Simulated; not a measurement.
Results of a calculation; reference values are marked as such.
The nuclear charge of neutral livermorium is varied continuously with 116 electrons held in [Rn] 5f14 6d10 7s2 7p4 (a fixed model configuration). Code: a radial shooting solver on a logarithmic mesh with Libxc functionals. Model: Dirac Kohn-Sham, PBE, spin-unpolarised, spherical densities, point nucleus; open shells fill j = l - 1/2 first. By the Hellmann-Feynman theorem dE/dZ = E(electron-nucleus)/Z, the electronic potential at the nucleus.

Z	E (hartree)	E(electron-nucleus)/Z (hartree)	HOMO	e(HOMO) (eV)	<r> HOMO (bohr)
115.75	-52189.5938	-1300.07	7p3/2	-1.982	3.694
116	-52515.6022	-1308.00	7p3/2	-3.557	3.469
116.25	-52843.6033	-1316.01	7p3/2	-5.279	3.298
116.5	-53173.6217	-1324.13	7p3/2	-7.125	3.159
116.75	-53505.6830	-1332.36	7p3/2	-9.079	3.042
117	-53839.8138	-1340.69	7p3/2	-11.131	2.942

The central difference of E at Z = 116 is -1308.019 hartree, to compare with the third column; the second derivative is -31.9 hartree.

Time and hardware: 6 timed runs behind this needed 0.13 s of wall time each, on one thread (processor not recorded).
